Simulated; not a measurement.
Species: Cf+. Configuration: [Rn] 5f10 7s1. All-electron calculation, scalar-relativistic Kohn-Sham, r2SCAN, spin-polarised, spherical densities, finite nucleus; open shells are filled with parallel spins first (spin-orbit coupling, left out, can overturn this in heavy ions); meta-GGA in the generalised Kohn-Sham scheme; Fermi nuclear charge, rms radius 5.84 fm (estimated from 0.836 A^(1/3) + 0.57 fm); hard spherical wall at 12 bohr. Program: a radial shooting solver on a logarithmic mesh with Libxc functionals.

Normalised radial functions P(r) = r R(r), r in bohr:

```
   r/bohr * 6s down, o 6p up, + 6p down (the largest magnitude, 1.02, reaches the edge; | marks zero, & curves that meet)
 0.001335                             &  *
 0.001838                             &  *
 0.002531                             &  *
 0.003486                             |&  *
   0.0048                             |&  *
 0.006558                             |& *
 0.009031                             | &
  0.01244                             |* &
  0.01713                           * |   &
  0.02359                         *   |   +o
  0.03248                       *     |   &
  0.04473                         *   | &
   0.0616                           & |*
  0.08483                       o+    |      *
   0.1168                        &    |     *
   0.1609                          *  |&
   0.2216                  *          |       &
   0.3051                          *  |    &
   0.4202                      &      |            *
   0.5786                 &           |          *
   0.7968                  *          |&
    1.089  *                          |                 &
    1.499     *                       |                       &
    2.065                  *          |                o+
    2.843                          *  |       &
    3.915                             * &
    5.392                             &
    7.425                             &
    10.23                             &
```

6s down: eigenvalue -62.514 eV, 5 radial nodes at r = 0.0137, 0.0571, 0.147, 0.322, 0.690 bohr, <r> = 1.32 bohr, 90 % of the charge inside 1.88 bohr. 6p up: eigenvalue -32.302 eV, 4 radial nodes at r = 0.0546, 0.155, 0.353, 0.789 bohr, <r> = 1.64 bohr, 90 % of the charge inside 2.39 bohr. 6p down: eigenvalue -30.599 eV, 4 radial nodes at r = 0.0546, 0.155, 0.353, 0.789 bohr, <r> = 1.66 bohr, 90 % of the charge inside 2.41 bohr.

Time and hardware: the calculation behind this needed 0.44 s of wall time on one thread (processor not recorded).
